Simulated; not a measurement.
`[SiH3][AlH][Cl]` + `O[SiH2][SiH3]` → `[SiH3]O[SiH2][SiH3]` + `[AlH2][Cl]` at 600 K and 1 bar (cleavage of the Si–Al bond).

Gas-phase electronic energies from the program, PBE0-D4/def2-TZVP geometries. CBS: MP2 limit from def2 TZ/QZ plus the TZ coupled-cluster correction, frozen cores. This one scheme is used for every species. One conformer a species, not always the lowest.

```
              species  CCSD(T)/CBS energy (Eh)  H − E (kJ/mol)  S (J/(mol·K))
    `[SiH3][AlH][Cl]`               -993.32756           135.5          410.5
      `O[SiH2][SiH3]`               -656.96789           201.2          404.4
`[SiH3]O[SiH2][SiH3]`               -947.28799           261.8          505.5
         `[AlH2][Cl]`               -703.04476            67.3          293.7
```

H − E and S are ideal-gas, rigid-rotor, harmonic terms from PBE0-D4/def2-TZVP, for one conformer and one mirror image of each species. 1 Eh = 2625.50 kJ/mol, R = 8.31446 J/(mol·K).

Problem. By hand: ΔE, ΔH, ΔS and ΔG.

Solution. ΔE = (-947.28799) + (-703.04476) − (-993.32756) − (-656.96789) = -0.03730 Eh = -97.9 kJ/mol. Δ(H − E) = 261.8 + 67.3 − 135.5 − 201.2 = -7.6, so ΔH = -105.5 kJ/mol. ΔS = 505.5 + 293.7 − 410.5 − 404.4 = -15.7 J/(mol·K). ΔG = -105.5 − 600 × (-15.7)/1000 = -96.1 kJ/mol.

Problem. By hand: the equilibrium constant, and the temperature at which ΔG would vanish if ΔH and ΔS stayed fixed.

Solution. log₁₀ K = −ΔG/(RT ln 10) = 8.4. ΔG = 0 at ΔH/ΔS = 6720 K, far beyond where these terms or the molecules hold.

ΔH outweighs TΔS. A doubt of 5 kJ/mol in ΔE shifts log₁₀ K by 0.4 here. Other conformers and mirror images would add mixing entropy, several J/(mol·K) or more a flexible species. Modes under 60 cm⁻¹, often nearly free rotors, make the harmonic entropy too high. These are equilibria of isolated gas molecules and say nothing of rates. Largest T1 diagnostic: 0.012 (customary marks: 0.02 for closed shells, 0.045 for open ones).

Wall times of runs on species here (4 to 12 atoms): PBE0-D4/def2-TZVP relaxation (4 runs), 1.8 s to 3.1 min each; PBE0-D4/def2-TZVP vibrational analysis (4 runs), 2.9 s to 2.3 min each. They ran on 2 to 4 threads of AMD EPYC 7R13 or Arm Neoverse V1 (where recorded). Some hosts were shared, and the program was a development build.
